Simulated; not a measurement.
Program: an electronic-structure code.

Input:

```yaml
crystal:
  periodic: [false, false, false]
  atoms:
    - { symbol: Si, position_ang: [-0.310816, 0.329631, 0.241132] }
    - { symbol: O, position_ang: [0.443447, 0.696197, 1.655233] }
    - { symbol: H, position_ang: [0.08246, 0.350685, 2.456163] }
    - { symbol: "N", position_ang: [0.879524, 0.301254, -0.970029] }
    - { symbol: H, position_ang: [1.822338, 0.011368, -0.804307] }
    - { symbol: H, position_ang: [0.718674, 0.594616, -1.912085] }
    - { symbol: H, position_ang: [-1.344714, 1.305424, -0.144828] }
    - { symbol: O, position_ang: [-1.078136, -1.104319, 0.502046] }
    - { symbol: Si, position_ang: [-2.177577, -2.280908, 0.1816] }
    - { symbol: H, position_ang: [-2.594613, -2.922342, 1.44594] }
    - { symbol: H, position_ang: [-3.371818, -1.694179, -0.472361] }
    - { symbol: H, position_ang: [-1.596027, -3.298584, -0.721324] }
    - { symbol: P, position_ang: [1.665475, -3.362858, 1.499454] }
    - { symbol: H, position_ang: [1.909757, -3.014353, 0.15302] }
    - { symbol: H, position_ang: [2.966123, -3.853788, 1.752909] }
    - { symbol: H, position_ang: [1.901106, -2.071344, 2.017635] }
basis:
  gaussian: { orbitals: def2-SVP }
hamiltonian:
  xc: hf
neb:
  order_check: false
  images: 5
  f_tol: 0.05
  max_iterations: 3
  final_atoms:
    - { symbol: Si, position_ang: [0.65146385, -0.58444427, -0.17374423] }
    - { symbol: O, position_ang: [-0.62252006, -0.86771929, 2.76203499] }
    - { symbol: H, position_ang: [-0.27489351, -1.42398847, 3.44342944] }
    - { symbol: "N", position_ang: [1.44841112, -0.24509245, -1.65506694] }
    - { symbol: H, position_ang: [1.904504, -0.96625935, -2.17960984] }
    - { symbol: H, position_ang: [1.09699927, 0.47133809, -2.26150898] }
    - { symbol: H, position_ang: [0.2637595, 0.72458211, 0.38857258] }
    - { symbol: O, position_ang: [-0.70514533, -1.49669653, -0.3487601] }
    - { symbol: Si, position_ang: [-2.13437958, -2.1092416, 0.17490959] }
    - { symbol: H, position_ang: [-1.92540337, -3.15459912, 1.20026673] }
    - { symbol: H, position_ang: [-3.0093155, -1.04523766, 0.71277419] }
    - { symbol: H, position_ang: [-2.81668789, -2.73146922, -0.98317157] }
    - { symbol: P, position_ang: [2.14773937, -1.63271397, 1.18303754] }
    - { symbol: H, position_ang: [1.40471534, -2.81528747, 1.38689765] }
    - { symbol: H, position_ang: [2.9772302, -2.15518636, 0.16496313] }
    - { symbol: H, position_ang: [-0.4912744, 0.01851556, 3.06517383] }
  initial_path:
    images:
      - { positions_ang: [[-0.310816, 0.329631, 0.241132], [0.443447, 0.696197, 1.655233], [0.08246, 0.350685, 2.456163], [0.879524, 0.301254, -0.970029], [1.822338, 0.011368, -0.804307], [0.718674, 0.594616, -1.912085], [-1.344714, 1.305424, -0.144828], [-1.078136, -1.104319, 0.502046], [-2.177577, -2.280908, 0.1816], [-2.594613, -2.922342, 1.44594], [-3.371818, -1.694179, -0.472361], [-1.596027, -3.298584, -0.721324], [1.665475, -3.362858, 1.499454], [1.909757, -3.014353, 0.15302], [2.966123, -3.853788, 1.752909], [1.901106, -2.071344, 2.017635]] }
      - { positions_ang: [[-0.22562973, 0.22202773, 0.16855529], [0.31885522, 0.45502246, 1.78657744], [-0.21524082, 0.12172884, 2.44948689], [1.12636072, 0.22028883, -0.87547825], [1.92394557, -0.27382302, -0.8408487], [1.17525942, 0.72672121, -1.56542115], [-1.16274506, 1.2667228, -0.22922069], [-1.00133355, -1.19392521, 0.16418691], [-1.99976747, -2.34461445, 0.2806379], [-2.11408219, -2.72815075, 1.57969393], [-3.27418203, -1.86404866, -0.165153], [-1.52851872, -3.47533136, -0.48041843], [1.43148055, -2.95796218, 1.23558625], [1.29840881, -3.08023004, 0.23443269], [2.70657272, -3.34778911, 1.17289049], [1.45581956, -1.76013709, 1.96469044]] }
      - { positions_ang: [[-0.14044345, 0.11442446, 0.09597859], [0.19426343, 0.21384791, 1.91792188], [-0.51294165, -0.10722733, 2.44281077], [1.37319745, 0.13932366, -0.7809275], [2.02555314, -0.55901404, -0.87739041], [1.63184485, 0.85882643, -1.21875729], [-0.98077612, 1.22802161, -0.31361339], [-0.9245311, -1.28353142, -0.17367218], [-1.82195794, -2.4083209, 0.3796758], [-1.63355138, -2.5339595, 1.71344786], [-3.17654606, -2.03391831, 0.142055], [-1.46101045, -3.65207871, -0.23951287], [1.1974861, -2.55306637, 0.9717185], [0.68706062, -3.14610709, 0.31584537], [2.44702244, -2.84179023, 0.59287198], [1.01053313, -1.44893018, 1.91174589]] }
      - { positions_ang: [[-0.05525718, 0.00682119, 0.02340188], [0.06967165, -0.02732663, 2.04926632], [-0.81064247, -0.33618349, 2.43613466], [1.62003417, 0.05835849, -0.68637675], [2.12716071, -0.84420506, -0.91393211], [2.08843027, 0.99093164, -0.87209344], [-0.79880718, 1.18932041, -0.39800608], [-0.84772866, -1.37313763, -0.51153128], [-1.64414842, -2.47202735, 0.47871371], [-1.15302057, -2.33976825, 1.84720179], [-3.07891009, -2.20378797, 0.44926301], [-1.39350217, -3.82882607, 0.0013927], [0.96349165, -2.14817055, 0.70785076], [0.07571243, -3.21198413, 0.39725806], [2.18747216, -2.33579134, 0.01285347], [0.56524669, -1.13772326, 1.85880133]] }
      - { positions_ang: [[0.1803165, -0.1902673, -0.04231349], [-0.16105892, -0.30745752, 2.28685587], [-0.63205949, -0.69878515, 2.77189959], [1.56282649, -0.04279182, -1.00927348], [2.0529418, -0.88488983, -1.33582469], [1.75795327, 0.81773379, -1.33523196], [-0.44461828, 1.03440765, -0.1358132], [-0.80020088, -1.41432393, -0.45727422], [-1.80755881, -2.35109877, 0.37744567], [-1.4104815, -2.61137854, 1.63155677], [-3.05571189, -1.81760453, 0.53710007], [-1.86789741, -3.46304046, -0.32679539], [1.35824089, -1.97635169, 0.86624635], [0.5187134, -3.07975191, 0.72713792], [2.45072484, -2.27558968, 0.06355669], [0.21307299, -0.75231032, 2.2609255]] }
      - { positions_ang: [[0.41589017, -0.38735579, -0.10802886], [-0.39178949, -0.5875884, 2.52444543], [-0.4534765, -1.06138681, 3.10766452], [1.50561881, -0.14394213, -1.33217021], [1.9787229, -0.92557459, -1.75771727], [1.42747627, 0.64453594, -1.79837047], [-0.09042939, 0.87949488, 0.12637969], [-0.7526731, -1.45551023, -0.40301716], [-1.97096919, -2.23017018, 0.27617763], [-1.66794244, -2.88298883, 1.41591175], [-3.03251369, -1.4314211, 0.62493713], [-2.34229265, -3.09725484, -0.65498348], [1.75299013, -1.80453283, 1.02464195], [0.96171437, -2.94751969, 1.05701779], [2.71397752, -2.21538802, 0.11425991], [-0.1391007, -0.36689738, 2.66304966]] }
      - { positions_ang: [[0.65146385, -0.58444427, -0.17374423], [-0.62252006, -0.86771929, 2.76203499], [-0.27489351, -1.42398847, 3.44342944], [1.44841112, -0.24509245, -1.65506694], [1.904504, -0.96625935, -2.17960984], [1.09699927, 0.47133809, -2.26150898], [0.2637595, 0.72458211, 0.38857258], [-0.70514533, -1.49669653, -0.3487601], [-2.13437958, -2.1092416, 0.17490959], [-1.92540337, -3.15459912, 1.20026673], [-3.0093155, -1.04523766, 0.71277419], [-2.81668789, -2.73146922, -0.98317157], [2.14773937, -1.63271397, 1.18303754], [1.40471534, -2.81528747, 1.38689765], [2.9772302, -2.15518636, 0.16496313], [-0.4912744, 0.01851556, 3.06517383]] }
  n_images: 5
```

Launched with:

```bash
$ dft run input.yaml --threads 4 --pin off --max-ram 5120MiB --backend cpu --events-out ev --progress --plain --runs-dir out
```

Problem. What happens when this is run?

Solution. The input was rejected before any iteration.

```
Error: YAML parse error: error: line 55 column 3: unknown field `n_images`, expected one of images, spring, climbing, order_check, relax_end_points, f_tol, exx_force_gate, max_iterations, max_displacement, density_extrapolation, optimiser, initial_path, freeze_fraction, magnetization_jump, magnetization_bend, levels_near_fermi, parallel_images, constraints, final_atoms
  --> <input>:55:3
   |
53 |       - { positions_ang: [[0.41589017, -0.38735579, -0.10802886], […
54 |       - { positions_ang: [[0.65146385, -0.58444427, -0.17374423], […
55 |   n_images: 5
   |   ^ unknown field `n_images`, expected one of images, spring, climbing, order_check, relax_end_points, f_tol, exx_force_gate, max_iterations, max_displacement, density_extrapolation, optimiser, initial_path, freeze_fraction, magnetization_jump, magnetization_bend, levels_near_fermi, parallel_images, constraints, final_atoms
```

The run behind this (16 atoms in its input) lasted 0.02 s of wall time on 4 threads of Arm Neoverse V1. The host was shared, and the program was a development build.
